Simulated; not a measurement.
Eu III, configuration [Xe] 4f7.

Method: Dirac Kohn-Sham, PBE, spin-unpolarised, spherical densities, point nucleus; open shells fill j = l - 1/2 first; computed with a radial shooting solver on a logarithmic mesh with Libxc functionals.

Energy parts (eV):
part                      energy
total                 -295286.89
kinetic                321124.15
electron-nucleus      -723875.08
Hartree                114074.62
exchange-correlation    -6610.58

Orbitals (lengths in bohr, moments of r in powers of bohr; <r^-3> diverges for s and p1/2):
orbital  occ.  eigenvalue (eV)   <1/r>  <r^-3>      <r^4>
1s1/2       2        -48335.08   70.25       -  1.225e-06
2s1/2       2        -7944.070   16.73       -  0.0001954
2p1/2       2        -7536.643   16.70       -  0.0001212
2p3/2       4        -6888.575   14.82    9386  0.0001578
3s1/2       2        -1758.127   6.088       -   0.007643
3p1/2       2        -1582.304   6.002       -   0.006976
3p3/2       4        -1450.195   5.528    1975   0.008497
3d3/2       4        -1146.214   5.404   330.6   0.006203
3d5/2       6        -1117.471   5.285   295.1   0.006594
4s1/2       2        -359.5629   2.538       -     0.1907
4p1/2       2        -291.6750   2.431       -     0.2187
4p3/2       4        -262.5535   2.271   436.2     0.2663
4d3/2       4        -150.8851   2.050   61.57     0.3904
4d5/2       6        -145.6641   2.010   54.21     0.4164
5s1/2       2         -58.0818  0.9632       -      6.831
5p1/2       2         -39.8920  0.8460       -      11.62
5p3/2       4         -36.0670  0.7901   56.46      14.73
4f5/2       6         -16.2993   1.422   6.969      4.711
4f7/2       1         -15.6824   1.402   6.699      5.181
6s1/2       0         -13.9476  0.3605       -      274.2
5d3/2       0         -13.7689  0.5129   3.527      92.63
5d5/2       0         -13.4777  0.5021   3.060      99.56

The highest occupied level is 4f7/2 at -15.682 eV. For comparison, the ionisation energy in NIST's Atomic Spectra Database is 24.84 eV (semi-empirical). In exact Kohn-Sham theory the highest level is minus the ionisation energy, but local and semilocal functionals leave it too shallow, through self-interaction and a potential that decays too fast; potentials with the right tail come closer.

Beside tabulated values, note that spin-unpolarised runs miss the spin-polarisation part of the exchange energy of open shells.

Run time: the calculation behind this needed 0.23 s (wall time) on one thread (processor not recorded).
